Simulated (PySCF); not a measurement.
Work out the structure from these simulated measurements.

Formula: C5H3FO.

| Property | Result |
| --- | --- |
| 13C NMR | chemical shifts (computed TMS as zero) by class: 252.8 (1 C), 122.7 (1 C), 85.5 (1 C), 78.4 (1 C), 23.2 (1 C) ppm [GIAO PBE0/pcSseg-1] |
| UV, strongest line | among the 8 lowest singlet transitions: S8 at 7.37 eV (168 nm, f = 0.084) [TDDFT CAM-B3LYP/def2-SVPD] |
| 1H NMR | chemical shifts (computed TMS as zero) by class: 3.51 (2 H), 1.72 (1 H) ppm [GIAO PBE0/pcSseg-1] |
| Couplings | largest of the computed one-bond spin–spin couplings (means over like bonds): 19F–13C -268.2, 13C–1H +265.3, 13C–13C +201.2, 13C–13C +160.3, 13C–1H +143.4 (×2), 13C–13C +76.1, 13C–13C +58.0, 17O–13C +30.1 Hz [B3LYP/pcJ-1, spin–dipole term left out for some pairs] |
| Rotational structure | rotational constants A, B, C: 4.334, 1.729, 1.424 GHz [GFN2-xTB] |
| Triplet | lowest triplet excitation (Tamm–Dancoff): 2.15 eV [TDA CAM-B3LYP/def2-SVPD] |
| Polarisability | 59.9 au [CAM-B3LYP/def2-SVPD] |
| UV, first state | lowest singlet excitation: 2.60 eV (476 nm, f = 0.001) [TDDFT CAM-B3LYP/def2-SVPD] |

Gas-phase values; electronic properties from PySCF, density fitting. Levels stand in brackets. Isolated species at its GFN2-xTB geometry (one conformer only). NMR classes are plain means over equivalent atoms (diastereotopic ones count apart unless rotation or inversion swaps them), as if these changed places fast.

**Question.** What is the compound? Reason from the data.

**Answer.** Numbering: `[CH:1]#[C:2][CH2:3][C:4]([F:5])=[C:6]=[O:7]`. Its formula, C5H3FO, gives 4 degrees of unsaturation: 0 rings and 4 π bonds in the structure found. 5 carbons fall into 5 classes; from least to most shielded: central carbon of a ketene [C6] (252.8 ppm), outer carbon of cumulated double bonds [C4] (122.7 ppm), alkyne carbon [C2] (85.5 ppm), terminal alkyne carbon [C1] (78.4 ppm), propargylic carbon [C3] (23.2 ppm). Hydrogen classes from least to most shielded: 2 H on a propargylic carbon, C3 (3.51 ppm, a mean of values up to 0.7 ppm apart in this geometry), 1 H on a terminal alkyne carbon, C1 (1.72 ppm). The couplings run between: -268.2 Hz, vinyl fluorine [F5] and outer carbon of cumulated double bonds [C4]; +265.3 Hz, terminal alkyne carbon [C1] and its hydrogen; +201.2 Hz, terminal alkyne carbon [C1] and alkyne carbon [C2]; +160.3 Hz, outer carbon of cumulated double bonds [C4] and central carbon of a ketene [C6]; +143.4 Hz, propargylic carbon [C3] and its hydrogen (with 1 like pair); +76.1 Hz, alkyne carbon [C2] and propargylic carbon [C3]; +58.0 Hz, propargylic carbon [C3] and outer carbon of cumulated double bonds [C4]; +30.1 Hz, oxygen bonded to C [O7] and central carbon of a ketene [C6]. S1 is mainly HOMO→LUMO (weight 0.98); the largest Löwdin shares of the orbital it empties are 0.34 on the outer carbon of cumulated double bonds, 0.22 on the oxygen bonded to C, 0.21 on the central carbon of a ketene and 0.12 on the vinyl fluorine, of the orbital it fills 0.39 on the central carbon of a ketene, 0.31 on the oxygen bonded to C, 0.12 on the outer carbon of cumulated double bonds and 0.08 on the vinyl fluorine. The optimised geometry has point group C1 and is an asymmetric top. Structure: `C#CCC(F)=C=O`. Computed isomers that give other values at the same levels: `O=CC1=CC/1=C\F` (13C chemical shifts (computed TMS as zero) by class: 179.7 (1 C), 144.8 (1 C), 135.6 (1 C), 129.8 (1 C), 104.3 (1 C) ppm); `O=CC1=CC/1=C/F` (13C chemical shifts (computed TMS as zero) by class: 184.3 (1 C), 145.2 (1 C), 135.9 (1 C), 134.5 (1 C), 104.2 (1 C) ppm); `CC#CC(F)=C=O` (13C chemical shifts (computed TMS as zero) by class: 262.4 (1 C), 149.9 (1 C), 116.4 (1 C), 67.8 (1 C), 8.3 (1 C) ppm). The assignments are read from this structure; whether some other isomer fits the data as well wasn't checked.

Conformer computed: `[CH:1]#[C:2][CH2:3][C:4]([F:5])=[C:6]=[O:7]`: C2–C3–C4–F5 80°.

Wall times with 10 atoms in the input: PBE0/pcSseg-1 NMR shielding (4 runs), 14 to 25 s each; B3LYP/pcJ-1 indirect spin-spin coupling, 40 s; TDDFT CAM-B3LYP/def2-SVPD, 41 s. They ran on one thread of Arm Neoverse N1 or Intel Xeon Platinum 8488C. Each time covers all that its run computed. The hosts were shared, so the times are rough.
